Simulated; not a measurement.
Species: the praseodymium ion Pr4+. Configuration: [Xe] 4f1.

Calculated with a radial shooting solver on a logarithmic mesh with Libxc functionals: Dirac Kohn-Sham, PBE, spin-unpolarised, spherical densities, finite nucleus; open shells are shared between the two j in proportion to 2j + 1; Fermi nuclear charge, rms radius 4.8919 fm.

Energy parts (hartree):
| part | energy |
|---|---|
| total | -9239.3187 |
| kinetic | 9937.5876 |
| electron-nucleus | -22443.5231 |
| Hartree | 3481.5254 |
| exchange-correlation | -214.9086 |

Orbitals (lengths in bohr, moments of r in powers of bohr; r(90%) holds 90 % of the orbital's charge):
| orbital | occ. | eigenvalue (hartree) | <r> | r(90%) |
|---|---|---|---|---|
| 1s1/2 | 2 | -1537.020 | 0.02409 | 0.0435 |
| 2s1/2 | 2 | -248.7594 | 0.1026 | 0.159 |
| 2p1/2 | 2 | -235.2053 | 0.08606 | 0.142 |
| 2p3/2 | 4 | -217.4878 | 0.09237 | 0.150 |
| 3s1/2 | 2 | -55.22223 | 0.2720 | 0.400 |
| 3p1/2 | 2 | -49.45718 | 0.2618 | 0.393 |
| 3p3/2 | 4 | -45.94819 | 0.2740 | 0.410 |
| 3d3/2 | 4 | -35.88514 | 0.2453 | 0.384 |
| 3d5/2 | 6 | -35.12945 | 0.2491 | 0.389 |
| 4s1/2 | 2 | -12.48760 | 0.6196 | 0.889 |
| 4p1/2 | 2 | -10.32260 | 0.6364 | 0.925 |
| 4p3/2 | 4 | -9.55564 | 0.6634 | 0.964 |
| 4d3/2 | 4 | -5.99142 | 0.7111 | 1.07 |
| 4d5/2 | 6 | -5.85474 | 0.7205 | 1.08 |
| 5s1/2 | 2 | -2.97263 | 1.428 | 2.03 |
| 5p1/2 | 2 | -2.34242 | 1.565 | 2.25 |
| 5p3/2 | 4 | -2.21406 | 1.630 | 2.34 |
| 4f5/2 | 0.428571 | -1.79247 | 0.9281 | 1.54 |
| 4f7/2 | 0.571429 | -1.77586 | 0.9349 | 1.55 |

The highest occupied level is 4f7/2 at -48.324 eV. The density falls to 0.001 e/bohr^3 at r = 3.27 bohr. For comparison, the ionisation energy in NIST's Atomic Spectra Database is 57.53 eV (semi-empirical). In exact Kohn-Sham theory the highest level is minus the ionisation energy, but local and semilocal functionals leave it too shallow, through self-interaction and a potential that decays too fast; potentials with the right tail come closer. The electron density at the nucleus is 4.17e+05 e/bohr^3. Summed over all electrons, <r^2> = 34.29 bohr^2, which gives a Langevin (diamagnetic) susceptibility term of -27.2 x 10^-6 cm^3/mol.

Beside tabulated values, note that spin-unpolarised runs miss the spin-polarisation part of the exchange energy of open shells.

Run time: the calculation behind this took 0.13 s of wall time on one thread (processor not recorded).
